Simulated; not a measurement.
Values are calculated unless marked as measured or tabulated.
All-electron atom: Fm XXV in [Xe] 4f14 5d8 (the NIST ground configuration). Level of theory: Dirac Kohn-Sham, LB94 model potential, spin-unpolarised, spherical densities, finite nucleus; open shells fill j = l - 1/2 first; Fermi nuclear charge, rms radius 5.89 fm (estimated from 0.836 A^(1/3) + 0.57 fm) (a radial shooting solver on a logarithmic mesh with Libxc functionals).

Spin-orbit splittings of the eigenvalues, e(l+1/2) - e(l-1/2), with zeta = 2 splitting/(2l+1) and mean radii in bohr:

shell  occ.  splitting (eV)  zeta (eV)  <r> j=l-1/2  <r> j=l+1/2
2p        6            5888       3925      0.03940      0.05080
3p        6            1386      924.0       0.1205       0.1408
3d       10           266.5      106.6       0.1208       0.1267
4p        6           377.2      251.5       0.2750       0.3133
4d       10           67.41      26.96       0.3064       0.3172
4f       14           19.04      5.440       0.2982       0.3033
5p        6           108.7      72.45       0.5629       0.6311
5d        8           18.05      7.218       0.6642       0.6829

Timing: the calculation behind this took 0.15 s of wall time on one thread (processor not recorded).
